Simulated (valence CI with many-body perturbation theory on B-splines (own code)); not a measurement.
# E1 line list for Bh LXXV

Calculated by relativistic CI+MBPT: five valence electrons over a frozen Dirac-Fock core [Ar] 3d10, a basis of 11 s, 11 p, 10 d, 8 f, 5 g, 2 h functions for each j, with the one-electron correlation potential Σ1 (screened to all orders), the two-electron term Σ2, the three-electron term Σ3, Breit, model QED; selected single and double excitations, second order for the rest, scaled by the run's own slope (own B-spline code, finite nucleus).

The last digits are not significant, and no measured levels were compared; by estimate large intervals hold to a few tenths of a per cent, small ones and those within an open d or f shell to about a per cent. Among the levels kept, up to 2200 cm⁻¹ of a level comes from second order outside the variational space, and about a tenth of that is noise between levels of different J, which matters for small intervals.

Lines 101 to 150 of 580 in falling wavelength, among levels below 1967.5 eV, chosen from the strongest by gf and those to the six lowest levels. Wavelengths and rates use the calculated energies. Electric multipoles are in the length gauge, E1 and E2 with the static RPA response of the core. Weak lines are less certain than strong ones. Lines between different terms over intervals too small for the method are left out, as are lines whose strength nearly cancels. The highest levels of a list are the least certain.

Levels are named by their leading jj configuration (3d3/2^4 stands for four electrons in 3d with j = 3/2), which in mixed levels can hold well under half, so a name can repeat and another be missing. Letters in brackets count levels of one name in rising energy.

```csv
λ vac (Å),Upper,Lower,A (s⁻¹),log gf,Branch %
39.90,(4s^2 4p1/2 4p3/2 4d3/2) J=5/2 [b],(4s^2 4p1/2 4p3/2^2) J=3/2,9.86e+09,-1.85,0.0
39.35,(4s^2 4p1/2 4p3/2 4d3/2) J=3/2 [b],(4s^2 4p1/2 4p3/2^2) J=3/2,3.24e+09,-2.52,0.0
39.21,(4s^2 4p1/2 4p3/2 4d3/2) J=1/2 [b],(4s^2 4p1/2 4p3/2^2) J=3/2,5.51e+10,-1.60,0.2
37.60,(4s^2 4p1/2 4d3/2 4f7/2) J=9/2 [b],(4s^2 4p1/2 4d3/2 4d5/2) J=7/2 [b],7.78e+10,-0.78,0.2
37.35,(4s^2 4p1/2 4p3/2 4f7/2) J=7/2 [a],(4s^2 4p1/2 4p3/2 4d5/2) J=5/2 [b],1.04e+11,-0.76,3.9
37.25,(4s^2 4p1/2 4p3/2 4f7/2) J=5/2 [a],(4s^2 4p1/2 4p3/2 4d5/2) J=5/2 [b],1.10e+11,-0.86,14.0
37.25,(4s^2 4p1/2 4d5/2 4f7/2) J=7/2 [a],(4s^2 4p1/2 4d5/2^2) J=7/2,1.89e+11,-0.50,8.2
37.21,(4s^2 4p1/2 4d5/2 4f7/2) J=9/2 [a],(4s^2 4p1/2 4d5/2^2) J=9/2,1.86e+11,-0.41,8.9
37.19,(4s^2 4p1/2 4p3/2 4f7/2) J=7/2 [b],(4s^2 4p1/2 4p3/2 4d5/2) J=7/2 [b],1.07e+11,-0.75,11.8
37.11,(4s 4p1/2^2 4p3/2 4f7/2) J=7/2 [b],(4s 4p1/2^2 4p3/2 4d5/2) J=5/2 [b],2.82e+11,-0.33,2.7
37.04,(4s^2 4p1/2 4p3/2 4f7/2) J=9/2 [b],(4s^2 4p1/2 4p3/2 4d5/2) J=7/2 [b],2.71e+11,-0.25,39.1
36.98,(4s 4p1/2^2 4p3/2 4f7/2) J=3/2,(4s 4p1/2^2 4p3/2 4d5/2) J=1/2,3.42e+11,-0.55,40.8
36.83,(4s^2 4p1/2 4p3/2 4f7/2) J=7/2 [b],(4s^2 4p1/2 4p3/2 4d5/2) J=5/2 [b],1.79e+11,-0.54,19.7
36.81,(4s^2 4p1/2 4d3/2 4f7/2) J=7/2 [b],(4s^2 4p1/2 4d3/2 4d5/2) J=5/2 [b],1.92e+11,-0.51,0.5
36.55,(4s^2 4p1/2 4p3/2 4f7/2) J=5/2 [b],(4s^2 4p1/2 4p3/2 4d5/2) J=3/2 [b],3.73e+11,-0.35,32.4
36.54,(4s^2 4p1/2 4p3/2 4f7/2) J=3/2,(4s^2 4p1/2 4p3/2 4d5/2) J=1/2,3.69e+11,-0.53,43.0
36.49,(4s 4p1/2^2 4p3/2 4f7/2) J=7/2 [a],(4s 4p1/2^2 4p3/2 4d5/2) J=7/2 [a],1.37e+11,-0.66,8.3
36.45,(4s 4p1/2^2 4p3/2 4f7/2) J=9/2 [a],(4s 4p1/2^2 4p3/2 4d5/2) J=7/2 [a],2.81e+11,-0.25,29.1
36.42,(4s^2 4p1/2 4d5/2 4f7/2) J=5/2 [a],(4s^2 4p1/2 4d5/2^2) J=5/2,3.53e+11,-0.38,14.0
36.35,(4s^2 4p1/2 4d5/2 4f7/2) J=3/2 [a],(4s^2 4p1/2 4d5/2^2) J=3/2,3.99e+11,-0.50,15.8
36.12,(4s 4p1/2^2 4p3/2 4f7/2) J=5/2 [a],(4s 4p1/2^2 4p3/2 4d5/2) J=3/2 [a],4.22e+11,-0.31,30.4
35.99,(4s^2 4p1/2 4d3/2 4f7/2) J=9/2 [a],(4s^2 4p1/2 4d3/2 4d5/2) J=9/2,7.78e+10,-0.82,8.3
35.96,(4s 4p1/2^2 4p3/2 4f7/2) J=5/2 [b],(4s 4p1/2^2 4p3/2 4d5/2) J=3/2 [b],3.81e+11,-0.35,3.3
35.88,(4s^2 4p1/2 4d5/2 4f7/2) J=3/2 [b],(4s^2 4p1/2 4d5/2^2) J=1/2,5.72e+11,-0.36,20.9
35.84,(4s^2 4p1/2^2 4f7/2) J=7/2,(4s^2 4p1/2^2 4d5/2) J=5/2,6.35e+11,-0.01,99.9
35.81,(4s^2 4p1/2 4d3/2 4f7/2) J=5/2 [b],(4s^2 4p1/2 4d3/2 4d5/2) J=3/2 [b],4.42e+11,-0.29,1.2
35.81,(4s^2 4p1/2 4d3/2 4f7/2) J=5/2 [a],(4s^2 4p1/2 4d3/2 4d5/2) J=3/2 [a],3.97e+11,-0.34,16.1
35.76,(4s^2 4p1/2 4d5/2 4f7/2) J=1/2,(4s^2 4p1/2 4d5/2^2) J=1/2,7.63e+11,-0.53,28.9
35.75,(4s^2 4p1/2 4p3/2 4f7/2) J=7/2 [a],(4s^2 4p1/2 4p3/2 4d5/2) J=5/2 [a],3.30e+11,-0.30,12.3
35.72,(4s^2 4p1/2 4d3/2 4f7/2) J=7/2 [a],(4s^2 4p1/2 4d3/2 4d5/2) J=5/2 [a],4.35e+11,-0.18,32.4
35.67,(4s 4p1/2^2 4p3/2 4f7/2) J=7/2 [a],(4s 4p1/2^2 4p3/2 4d5/2) J=5/2 [a],4.05e+11,-0.21,24.5
35.67,(4s^2 4p1/2 4d3/2 4f7/2) J=3/2,(4s^2 4p1/2 4d3/2 4d5/2) J=1/2,4.92e+11,-0.43,52.8
35.64,(4s^2 4p1/2 4d5/2 4f7/2) J=7/2 [b],(4s^2 4p1/2 4d5/2^2) J=5/2,8.78e+11,0.13,33.6
35.62,(4s^2 4p1/2 4d5/2 4f7/2) J=5/2 [b],(4s^2 4p1/2 4d5/2^2) J=5/2,1.84e+11,-0.68,6.4
35.61,(4s^2 4p1/2 4d3/2 4f7/2) J=9/2 [a],(4s^2 4p1/2 4d3/2 4d5/2) J=7/2 [a],4.25e+11,-0.09,45.3
35.60,(4s 4p1/2^2 4d3/2 4f7/2) J=7/2,(4s 4p1/2^2 4d3/2 4d5/2) J=5/2 [a],4.34e+11,-0.18,57.4
35.54,(4s 4p1/2^2 4d3/2 4f7/2) J=5/2,(4s 4p1/2^2 4d3/2 4d5/2) J=3/2 [a],4.59e+11,-0.28,50.8
35.46,(4s^2 4p1/2 4d5/2 4f7/2) J=5/2 [b],(4s^2 4p1/2 4d5/2^2) J=3/2,9.52e+11,0.03,33.1
35.42,(4s^2 4p1/2 4d3/2 4f7/2) J=7/2 [a],(4s^2 4p1/2 4d3/2 4d5/2) J=7/2 [a],1.90e+11,-0.54,14.2
35.40,(4s^2 4p1/2 4d3/2 4f7/2) J=3/2,(4s^2 4p1/2 4d3/2 4d5/2) J=3/2 [a],2.66e+11,-0.70,28.6
35.34,(4s 4p1/2^2 4d3/2 4f7/2) J=9/2,(4s 4p1/2^2 4d3/2 4d5/2) J=7/2 [a],4.38e+11,-0.09,62.5
35.34,(4s^2 4p1/2 4p3/2 4f7/2) J=5/2 [a],(4s^2 4p1/2 4p3/2 4d5/2) J=3/2 [a],6.33e+11,-0.15,80.7
35.31,(4s^2 4p1/2 4d5/2 4f7/2) J=9/2 [b],(4s^2 4p1/2 4d5/2^2) J=9/2,8.84e+10,-0.78,2.8
35.31,(4s^2 4p1/2 4d5/2 4f7/2) J=7/2 [b],(4s^2 4p1/2 4d5/2^2) J=9/2,8.86e+10,-0.88,3.4
35.28,(4s^2 4p1/2 4d5/2 4f7/2) J=11/2 [b],(4s^2 4p1/2 4d5/2^2) J=9/2,1.44e+12,0.51,54.8
35.28,(4s^2 4p1/2 4p3/2 4f7/2) J=7/2 [b],(4s^2 4p1/2 4p3/2 4d5/2) J=5/2 [a],2.12e+11,-0.50,23.3
35.27,(4s^2 4p1/2 4d3/2 4f7/2) J=5/2 [a],(4s^2 4p1/2 4d3/2 4d5/2) J=5/2 [a],2.44e+11,-0.56,9.9
35.25,(4s^2 4p1/2 4d3/2 4f7/2) J=7/2 [b],(4s^2 4p1/2 4p3/2 4f5/2) J=5/2 [b],3.04e+11,-0.34,0.8
35.22,(4s^2 4p1/2 4d3/2 4f7/2) J=11/2,(4s^2 4p1/2 4d3/2 4d5/2) J=9/2,4.52e+11,0.00,81.6
35.21,(4s 4p1/2^2 4p3/2 4f7/2) J=9/2 [b],(4s 4p1/2^2 4p3/2 4d5/2) J=7/2 [b],5.17e+11,-0.02,4.6
```

Run time: the calculation behind this needed 3.5 min (wall time) on one thread of Intel Xeon 6975P-C (Granite Rapids). The host was shared with other jobs, which can slow a run.
